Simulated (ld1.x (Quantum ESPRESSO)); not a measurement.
# PBE TM dataset for chromium (Cr), fully relativistic all-electron reference.

- Element: Cr (Z = 24)
- Generator: ld1.x (Quantum ESPRESSO) 7.5
- Type: norm-conserving Troullier–Martins (Kleinman–Bylander form)
- Functional: PBE
- Relativity: fully relativistic
- Frozen core: [Ne] 3s2
- Valence charge: 12
- Reference configuration: 3p6 3d4 4s2 4p0
- Partial waves: 3p (bound): rc 1.15 bohr; 3d (bound): rc 1.00 bohr; 4s (bound): rc 2.45 bohr
- Local potential: the s channel
- Core correction: none

Open shells are filled in proportion to 2j + 1 (rel_dist='average').

(1) Estimate the cutoffs (Ry, on a coarse ladder) from which the occupation-weighted sum of valence levels, in a spherical-Bessel basis at the reference potential, stays within 10 and 1 mRy of its value at 400 Ry.

(2) Does the potential have ghost states?

(3) Which valence shell sets the plane-wave cutoff?

(4) Tests: 3p6 3d5 4s1 4p0; 3p6 3d5 4s0 4p0; 3p6 3d4 4s0 4p0; 3p6 3d5.5 4s0.5 4p0; 3p5 3d5 4s1 4p0; 3p6 3d4 4s1 4p1; 3p6 3d3 4s0 4p0. Which has the largest error in its energy relative to the reference configuration, and how large is it?

Results:

(1) 180 Ry and 200 Ry.

(2) No extra level below or beside the all-electron valence levels (p1/2, p3/2, d3/2, d5/2, s, f tested).

(3) 3d: its level needs 180 Ry to come within 1 mRy, against 80 Ry for 3p.

(4) 3p6 3d4 4s1 4p1, with -585 meV (all-electron minus pseudo) on +3.61 eV.

Timing: the calculation behind this took 3.5 s (wall time) on one thread (processor not recorded).
